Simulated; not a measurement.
Db0.75+, configuration [Rn] 5f14 6d1.25 7s2 7p1 (fractional occupations, a model configuration). Calculated with a radial shooting solver on a logarithmic mesh with Libxc functionals: scalar-relativistic Kohn-Sham, r2SCAN, spin-unpolarised, spherical densities, finite nucleus; meta-GGA in the generalised Kohn-Sham scheme; Fermi nuclear charge, rms radius 5.96 fm (estimated from 0.836 A^(1/3) + 0.57 fm).

Unscreened Slater integrals over Kohn-Sham orbitals (eV).

| integral | value |
|---|---|
| F0(7p,7p) | 6.1427 |
| F2(7p,7p) | 3.3645 |
| F0(7p,6d) | 7.3358 |
| F2(7p,6d) | 2.7913 |
| G1(7p,6d) | 1.7673 |
| G3(7p,6d) | 1.3072 |
| F0(7p,7s) | 6.9543 |
| G1(7p,7s) | 3.7555 |
| F0(7p,5f) | 7.9858 |
| F2(7p,5f) | 1.1083 |
| G2(7p,5f) | 0.27211 |
| G4(7p,5f) | 0.24272 |
| F0(6d,6d) | 11.090 |
| F2(6d,6d) | 5.7624 |
| F4(6d,6d) | 3.7939 |
| F0(6d,7s) | 9.3643 |
| G2(6d,7s) | 3.5677 |
| F0(6d,5f) | 14.101 |
| F2(6d,5f) | 4.0209 |
| F4(6d,5f) | 1.9948 |
| G1(6d,5f) | 1.7014 |
| G3(6d,5f) | 1.3868 |
| G5(6d,5f) | 1.0772 |
| F0(7s,7s) | 8.4551 |
| F0(7s,5f) | 10.778 |
| G3(7s,5f) | 0.49584 |
| F0(5f,5f) | 27.608 |
| F2(5f,5f) | 13.844 |
| F4(5f,5f) | 9.1173 |
| F6(5f,5f) | 6.7280 |

Derived for the open shells (J is the average intra-shell exchange parameter used in DFT+U). 6d: Racah B = F2/49 - 5 F4/441 = 0.07459 eV, C = 35 F4/441 = 0.3011 eV, C/B = 4.04, F4/F2 = 0.658, J = (F2 + F4)/14 = 0.6826 eV. 7p: J = F2/5 = 0.6729 eV.

Cost: the calculation behind this took 0.26 s on one thread (processor not recorded).
